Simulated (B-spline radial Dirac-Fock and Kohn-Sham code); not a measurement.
What relativity does to the binding energies of Es³⁺

System: einsteinium as Es³⁺ in the configuration [Rn] 5f10.

Both columns are ΔSCF binding energies of the configuration average from a radial atomic solver: non-relativistic Hartree-Fock with a point nucleus, and Dirac-Fock with a finite nucleus and the Coulomb interaction alone, averaged over the two j levels with weights 2j+1.

```
shell  Hartree-Fock (eV)  Dirac-Fock (eV)  shift (eV)  shift (%)
   1s           117664.7         139385.7   +21720.92     +18.46
   2s            20884.0          26968.0    +6084.00     +29.13
   2p            20229.6          22343.9    +2114.27     +10.45
   3s             5470.0           7056.3    +1586.33     +29.00
   3p             5145.7           5759.4     +613.73     +11.93
   3d             4545.9           4516.6      -29.31      -0.64
   4s             1487.4           1933.9     +446.57     +30.02
   4p             1332.5           1500.0     +167.47     +12.57
   4d             1044.7           1034.2      -10.46      -1.00
   4f              641.9            591.9      -50.07      -7.80
   5s              362.5            478.2     +115.74     +31.93
   5p              297.8            336.3      +38.48     +12.92
   5d              182.3            176.1       -6.24      -3.42
   5f              48.06            38.39       -9.66     -20.10
   6s              74.71            96.78      +22.07     +29.54
   6p              53.90            59.27       +5.37      +9.96
```

Relativity binds 1s, 2s, 2p, 3s, 3p, 4s, 4p, 5s, 5p, 6s, 6p more strongly, among those listed most of all 5s in relative terms, and 3d, 4d, 4f, 5d, 5f more weakly, because the contracted s and p shells screen the nucleus better.

Values without a named source are computed, but for edge energies of neutral atoms, which are taken from tables.
